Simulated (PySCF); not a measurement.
## Two-component Hartree-Fock for Fr⁷⁴⁺ (francium, charge +74)

Start: [Ne] 3s2 3p1; 3p1/2 filled at m_j = +1/2. Calculated with PySCF 2.14 in an uncontracted even-tempered set (17 s from 28 bohr⁻², ratio 2.4; 14 p from 37 bohr⁻², ratio 2.4; 4 d from 120 bohr⁻², ratio 2.6; 4 f from 180 bohr⁻², ratio 2.6): generalised Hartree-Fock with the X2C-1e Hamiltonian and a Gaussian nucleus; one run each with spin-orbit coupling (SO) switched off, then screened by Boettger's factors.

| spinor shell | electrons | ε, spin-free (eV) | ε, screened SO (eV) | weight of nominal j (screened SO) | rms radius, screened SO (bohr) |
| --- | --- | --- | --- | --- | --- |
| 1s1/2 | 2 | -108706.8 | -108645.9 | 1.000 | 0.0166 |
| 2s1/2 | 2 | -25383.3 | -25361.7 | 1.000 | 0.0662 |
| 2p1/2 | 2 | -22533.6 | -24714.9 | 1.000 | 0.0556 |
| 3s1/2 | 2 | -10285.6 | -10278.4 | 1.000 | 0.159 |
| 3p1/2 | 1 | -9497.2 | -10083.4 | 1.000 | 0.150 |

Question: Where does 2p3/2 lie, and what is the 2p spin-orbit splitting (screened SO)?

Answer: At -21716.8 eV, 2998.1 eV above 2p1/2.

```csv
quantity,spin-free,screened SO
E (hartree),-17023.75411,-17089.70252
M_J,1/2,1/2
⟨J²⟩,1.101,0.750
⟨L²⟩,2.001,2.056
⟨S²⟩,0.750,0.805
```

Each row is a mean over spinors that exchange with the open shell spreads, by up to 28.487 eV (2p1/2).

Breit and QED terms are absent; they matter most for the inner s and p1/2 levels.

Densities and radii are taken from the X2C orbitals without a picture-change correction, which distorts them close to the nucleus.

Without spin-orbit coupling the j labels of p, d and f shells carry no meaning; the spin-free column gives the mean over the occupied spinors of each nl shell, and its ⟨J²⟩ belongs to a mixture of degenerate components.
